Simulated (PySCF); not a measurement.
PySCF input file for C2H12N2Si2, SMILES C[Si@H](CN)N[SiH3], PBE/def2-TZVP. Coordinates come from a B3LYP-D3(BJ)/def2-SVP optimisation. The structure was generated by enumeration; whether it is a known compound was not checked. Other conformers were not sampled.

```python
import numpy as np
from pyscf import gto, scf, dft, lo
from pyscf.data import radii

mol = gto.M(
    atom='''
    C    -0.48102458   -2.06515526   -1.05286567
    Si    0.35508615   -0.38506701   -0.92134342
    C     1.80330381   -0.48079835    0.29242339
    N     2.34449317    0.85790056    0.51469059
    N    -0.76227401    0.84995560   -0.35120011
    Si   -1.75279636    0.82946373    1.07792484
    H    -0.87935910   -2.38297291   -0.07528356
    H    -1.31928633   -2.03413130   -1.76701773
    H     0.22954875   -2.83688459   -1.39257046
    H     0.82303537    0.07765675   -2.25965665
    H     2.57941909   -1.12719217   -0.15785668
    H     1.46226561   -1.01456973    1.20934052
    H     3.05270242    0.85949768    1.24835996
    H     1.60145929    1.48665834    0.82040793
    H    -0.87762422    1.64667553   -0.97291025
    H    -1.30541896   -0.33058607    1.90167732
    H    -3.21318101    0.67117853    0.79505351
    H    -1.59482765    2.08384439    1.87653666
    ''',
    basis='def2-TZVP',
    charge=0,
    spin=0,
    max_memory=1600,
    verbose=4,
)
mf = dft.RKS(mol, xc='pbe').density_fit(auxbasis='def2-universal-jkfit')
mf.grids.level = 3
mf.conv_tol = 1e-10
mf.max_cycle = 100
mf.kernel()
mf.analyze()

# [left out here: the lines that compute and print the populations, bond orders and multipoles]
```

Log of the run:

```
[...]
pop of  0 C 2py           1.21565
pop of  0 C 2pz           1.13570
pop of  0 C 3px           0.00189
pop of  0 C 3py           0.00155
pop of  0 C 3pz           0.00156
pop of  0 C 4px           0.00030
pop of  0 C 4py           0.00048
pop of  0 C 4pz           0.00029
pop of  0 C 3dxy          0.00108
pop of  0 C 3dyz          0.00020
pop of  0 C 3dz^2         0.00088
pop of  0 C 3dxz          0.00078
pop of  0 C 3dx2-y2       0.00043
pop of  0 C 4dxy          0.00029
pop of  0 C 4dyz          0.00035
pop of  0 C 4dz^2         0.00009
pop of  0 C 4dxz          0.00026
pop of  0 C 4dx2-y2       0.00028
pop of  0 C 4f-3          0.00010
pop of  0 C 4f-2          0.00028
pop of  0 C 4f-1          0.00015
pop of  0 C 4f+0          0.00028
pop of  0 C 4f+1          0.00064
pop of  0 C 4f+2          0.00014
pop of  0 C 4f+3          0.00063
pop of  1 Si 1s           1.99998
pop of  1 Si 2s           1.99957
pop of  1 Si 3s           1.00168
pop of  1 Si 4s           0.00280
pop of  1 Si 5s           0.00031
pop of  1 Si 2px          1.99979
pop of  1 Si 2py          1.99979
pop of  1 Si 2pz          1.99978
pop of  1 Si 3px          0.65111
pop of  1 Si 3py          0.64994
pop of  1 Si 3pz          0.77612
pop of  1 Si 4px          0.00767
pop of  1 Si 4py          0.00666
pop of  1 Si 4pz          0.00561
pop of  1 Si 5px          0.00121
pop of  1 Si 5py          0.00134
pop of  1 Si 5pz          0.00093
pop of  1 Si 6px          0.00016
pop of  1 Si 6py          0.00017
pop of  1 Si 6pz          0.00011
pop of  1 Si 3dxy         0.00736
pop of  1 Si 3dyz         0.00654
pop of  1 Si 3dz^2        0.00668
pop of  1 Si 3dxz         0.00602
pop of  1 Si 3dx2-y2      0.01105
pop of  1 Si 4dxy         0.00255
pop of  1 Si 4dyz         0.00145
pop of  1 Si 4dz^2        0.00227
pop of  1 Si 4dxz         0.00202
pop of  1 Si 4dx2-y2      0.00160
pop of  1 Si 4f-3         0.00069
pop of  1 Si 4f-2         0.00026
pop of  1 Si 4f-1         0.00071
pop of  1 Si 4f+0         0.00030
pop of  1 Si 4f+1         0.00037
pop of  1 Si 4f+2         0.00024
pop of  1 Si 4f+3         0.00062
pop of  2 C 1s            1.99986
pop of  2 C 2s            1.05944
pop of  2 C 3s            0.00187
pop of  2 C 4s            0.00249
pop of  2 C 5s            0.00026
pop of  2 C 2px           1.16684
pop of  2 C 2py           0.95267
pop of  2 C 2pz           1.16065
pop of  2 C 3px           0.00225
pop of  2 C 3py           0.00232
pop of  2 C 3pz           0.00318
pop of  2 C 4px           0.00048
pop of  2 C 4py           0.00049
pop of  2 C 4pz           0.00052
pop of  2 C 3dxy          0.00133
pop of  2 C 3dyz          0.00256
pop of  2 C 3dz^2         0.00153
pop of  2 C 3dxz          0.00142
pop of  2 C 3dx2-y2       0.00105
pop of  2 C 4dxy          0.00036
pop of  2 C 4dyz          0.00019
pop of  2 C 4dz^2         0.00058
pop of  2 C 4dxz          0.00016
pop of  2 C 4dx2-y2       0.00020
pop of  2 C 4f-3          0.00017
pop of  2 C 4f-2          0.00049
pop of  2 C 4f-1          0.00028
pop of  2 C 4f+0          0.00014
pop of  2 C 4f+1          0.00037
pop of  2 C 4f+2          0.00032
pop of  2 C 4f+3          0.00024
pop of  3 N 1s            1.99989
pop of  3 N 2s            1.35191
pop of  3 N 3s            0.00529
pop of  3 N 4s            0.00080
pop of  3 N 5s            0.00005
pop of  3 N 2px           1.29019
pop of  3 N 2py           1.20927
pop of  3 N 2pz           1.60254
pop of  3 N 3px           0.00699
pop of  3 N 3py           0.00596
pop of  3 N 3pz           0.01834
pop of  3 N 4px           0.00087
pop of  3 N 4py           0.00056
pop of  3 N 4pz           0.00161
pop of  3 N 3dxy          0.00117
pop of  3 N 3dyz          0.00126
pop of  3 N 3dz^2         0.00236
pop of  3 N 3dxz          0.00272
pop of  3 N 3dx2-y2       0.00075
pop of  3 N 4dxy          0.00009
pop of  3 N 4dyz          0.00006
pop of  3 N 4dz^2         0.00017
pop of  3 N 4dxz          0.00011
pop of  3 N 4dx2-y2       0.00011
pop of  3 N 4f-3          0.00015
pop of  3 N 4f-2          0.00018
pop of  3 N 4f-1          0.00009
pop of  3 N 4f+0          0.00014
pop of  3 N 4f+1          0.00039
pop of  3 N 4f+2          0.00023
pop of  3 N 4f+3          0.00024
pop of  4 N 1s            1.99990
pop of  4 N 2s            1.35461
pop of  4 N 3s            0.00105
pop of  4 N 4s            0.00196
pop of  4 N 5s            0.00016
pop of  4 N 2px           1.56320
pop of  4 N 2py           1.39748
pop of  4 N 2pz           1.42152
pop of  4 N 3px           0.01216
pop of  4 N 3py           0.00554
pop of  4 N 3pz           0.00579
pop of  4 N 4px           0.00092
pop of  4 N 4py           0.00064
pop of  4 N 4pz           0.00094
pop of  4 N 3dxy          0.00107
pop of  4 N 3dyz          0.00063
pop of  4 N 3dz^2         0.00025
pop of  4 N 3dxz          0.00154
pop of  4 N 3dx2-y2       0.00038
pop of  4 N 4dxy          0.00021
pop of  4 N 4dyz          0.00016
pop of  4 N 4dz^2         0.00008
pop of  4 N 4dxz          0.00030
pop of  4 N 4dx2-y2       0.00010
pop of  4 N 4f-3          0.00023
pop of  4 N 4f-2          0.00034
pop of  4 N 4f-1          0.00012
pop of  4 N 4f+0          0.00022
pop of  4 N 4f+1          0.00041
pop of  4 N 4f+2          0.00047
pop of  4 N 4f+3          0.00022
pop of  5 Si 1s           1.99998
pop of  5 Si 2s           1.99956
pop of  5 Si 3s           1.06341
pop of  5 Si 4s           0.00355
pop of  5 Si 5s           0.00029
pop of  5 Si 2px          1.99979
pop of  5 Si 2py          1.99979
pop of  5 Si 2pz          1.99978
pop of  5 Si 3px          0.79756
pop of  5 Si 3py          0.85353
pop of  5 Si 3pz          0.66403
pop of  5 Si 4px          0.00759
pop of  5 Si 4py          0.00739
pop of  5 Si 4pz          0.00817
pop of  5 Si 5px          0.00096
pop of  5 Si 5py          0.00062
pop of  5 Si 5pz          0.00112
pop of  5 Si 6px          0.00011
pop of  5 Si 6py          0.00008
pop of  5 Si 6pz          0.00014
pop of  5 Si 3dxy         0.00377
pop of  5 Si 3dyz         0.00922
pop of  5 Si 3dz^2        0.01151
pop of  5 Si 3dxz         0.00708
pop of  5 Si 3dx2-y2      0.00856
pop of  5 Si 4dxy         0.00029
pop of  5 Si 4dyz         0.00258
pop of  5 Si 4dz^2        0.00088
pop of  5 Si 4dxz         0.00094
pop of  5 Si 4dx2-y2      0.00281
pop of  5 Si 4f-3         0.00013
pop of  5 Si 4f-2         0.00011
pop of  5 Si 4f-1         0.00008
pop of  5 Si 4f+0         0.00017
pop of  5 Si 4f+1         0.00053
pop of  5 Si 4f+2         0.00093
pop of  5 Si 4f+3         0.00046
pop of  6 H 1s            0.86424
pop of  6 H 2s            0.00348
pop of  6 H 3s            0.00233
pop of  6 H 2px           0.00013
pop of  6 H 2py           0.00019
pop of  6 H 2pz           0.00040
pop of  7 H 1s            0.85977
pop of  7 H 2s            0.00373
pop of  7 H 3s            0.00235
pop of  7 H 2px           0.00032
pop of  7 H 2py           0.00012
pop of  7 H 2pz           0.00022
pop of  8 H 1s            0.86133
pop of  8 H 2s            0.00344
pop of  8 H 3s            0.00228
pop of  8 H 2px           0.00026
pop of  8 H 2py           0.00036
pop of  8 H 2pz           0.00009
pop of  9 H 1s            1.10049
pop of  9 H 2s            0.00316
pop of  9 H 3s            0.00055
pop of  9 H 2px           0.00044
pop of  9 H 2py           0.00040
pop of  9 H 2pz           0.00248
pop of  10 H 1s           0.87196
pop of  10 H 2s           0.00377
pop of  10 H 3s           0.00240
pop of  10 H 2px          0.00048
pop of  10 H 2py          0.00020
pop of  10 H 2pz          0.00027
pop of  11 H 1s           0.90366
pop of  11 H 2s           0.00345
pop of  11 H 3s           0.00256
pop of  11 H 2px          0.00020
pop of  11 H 2py          0.00025
pop of  11 H 2pz          0.00068
pop of  12 H 1s           0.77214
pop of  12 H 2s           0.00484
pop of  12 H 3s           0.00377
pop of  12 H 2px          0.00089
pop of  12 H 2py          0.00042
pop of  12 H 2pz          0.00141
pop of  13 H 1s           0.77556
pop of  13 H 2s           0.00517
pop of  13 H 3s           0.00381
pop of  13 H 2px          0.00062
pop of  13 H 2py          0.00084
pop of  13 H 2pz          0.00152
pop of  14 H 1s           0.74527
pop of  14 H 2s           0.00432
pop of  14 H 3s           0.00385
pop of  14 H 2px          0.00103
pop of  14 H 2py          0.00071
pop of  14 H 2pz          0.00071
pop of  15 H 1s           1.08714
pop of  15 H 2s           0.00262
pop of  15 H 3s           0.00058
pop of  15 H 2px          0.00033
pop of  15 H 2py          0.00206
pop of  15 H 2pz          0.00108
pop of  16 H 1s           1.09710
pop of  16 H 2s           0.00332
pop of  16 H 3s           0.00145
pop of  16 H 2px          0.00349
pop of  16 H 2py          0.00005
pop of  16 H 2pz          0.00041
pop of  17 H 1s           1.09391
pop of  17 H 2s           0.00306
pop of  17 H 3s           0.00116
pop of  17 H 2px          0.00010
pop of  17 H 2py          0.00272
pop of  17 H 2pz          0.00094
 [note: PySCF takes these on meta-Lowdin orbitals]
 ** Mulliken atomic charges  **
charge of    0C =     -0.61444
charge of    1Si =      0.84453
charge of    2C =     -0.36470
charge of    3N =     -0.50449
charge of    4N =     -0.77260
charge of    5Si =      0.54251
charge of    6H =      0.12923
charge of    7H =      0.13349
charge of    8H =      0.13224
charge of    9H =     -0.10752
charge of   10H =      0.12093
charge of   11H =      0.08921
charge of   12H =      0.21653
charge of   13H =      0.21248
charge of   14H =      0.24412
charge of   15H =     -0.09380
charge of   16H =     -0.10581
charge of   17H =     -0.10189
Dipole moment(X, Y, Z, Debye): -0.29250, -0.27382,  0.52118
Mulliken charges [-0.4573  0.2888 -0.1841 -0.4824 -0.4525  0.1875  0.132   0.1347  0.1299
 -0.0346  0.1074  0.0974  0.2044  0.2154  0.2168 -0.0309 -0.0364 -0.0359] spin [0. 0. 0. 0. 0. 0. 0. 0. 0. 0. 0. 0. 0. 0. 0. 0. 0. 0.]
lowdin charges [-0.4507  0.1801 -0.4596 -0.1805 -0.2012  0.1364  0.1312  0.1323  0.1321
 -0.0229  0.1355  0.1181  0.1445  0.1475  0.1786 -0.0323 -0.0451 -0.044 ] spin [0. 0. 0. 0. 0. 0. 0. 0. 0. 0. 0. 0. 0. 0. 0. 0. 0. 0.]
meta_lowdin charges [-0.6144  0.8445 -0.3647 -0.5045 -0.7726  0.5425  0.1292  0.1335  0.1322
 -0.1075  0.1209  0.0892  0.2165  0.2125  0.2441 -0.0938 -0.1058 -0.1019] spin [0. 0. 0. 0. 0. 0. 0. 0. 0. 0. 0. 0. 0. 0. 0. 0. 0. 0.]
IAO charges [-0.7463  1.0199 -0.4557 -0.5808 -0.9166  0.6909  0.157   0.1621  0.1604
 -0.1316  0.1494  0.113   0.2487  0.2441  0.2755 -0.1223 -0.1361 -0.1315] spin [0. 0. 0. 0. 0. 0. 0. 0. 0. 0. 0. 0. 0. 0. 0. 0. 0. 0.]
bond order C1-Si2: Mayer 0.994, Wiberg (Lowdin) 1.195
bond order Si2-C3: Mayer 0.973, Wiberg (Lowdin) 1.094
bond order Si2-N4: Mayer 0.050, Wiberg (Lowdin) 0.158
bond order C3-N4: Mayer 1.010, Wiberg (Lowdin) 1.477
bond order Si2-N5: Mayer 1.100, Wiberg (Lowdin) 1.328
bond order Si2-Si6: Mayer 0.078, Wiberg (Lowdin) 0.205
bond order N5-Si6: Mayer 1.150, Wiberg (Lowdin) 1.468
bond order C1-H7: Mayer 0.942, Wiberg (Lowdin) 0.898
bond order C1-H8: Mayer 0.948, Wiberg (Lowdin) 0.901
bond order C1-H9: Mayer 0.944, Wiberg (Lowdin) 0.900
bond order Si2-H10: Mayer 0.945, Wiberg (Lowdin) 0.881
bond order C3-H11: Mayer 0.932, Wiberg (Lowdin) 0.862
bond order C3-H12: Mayer 0.925, Wiberg (Lowdin) 0.868
bond order N4-H13: Mayer 0.926, Wiberg (Lowdin) 0.957
bond order N4-H14: Mayer 0.929, Wiberg (Lowdin) 0.948
bond order N5-H15: Mayer 0.893, Wiberg (Lowdin) 0.884
bond order Si6-H15: Mayer 0.023, Wiberg (Lowdin) 0.100
bond order Si6-H16: Mayer 0.943, Wiberg (Lowdin) 0.946
bond order Si6-H17: Mayer 0.931, Wiberg (Lowdin) 0.962
bond order Si6-H18: Mayer 0.934, Wiberg (Lowdin) 0.961
dipole / D [-0.2925 -0.2738  0.5212] traceless quadrupole (Buckingham) / D A [[-3.4444 -4.0426  6.5103]
 [-4.0426  2.6861  0.5382]
 [ 6.5103  0.5382  0.7583]]
ESP charges [-0.8186  0.5562  0.021  -0.9166 -0.5447  0.2365  0.208   0.2219  0.1948
 -0.1177  0.0925  0.0189  0.3673  0.3321  0.3093 -0.0301 -0.0628 -0.068 ]
```

The run converged.

Cost: roughly 100 core-seconds.
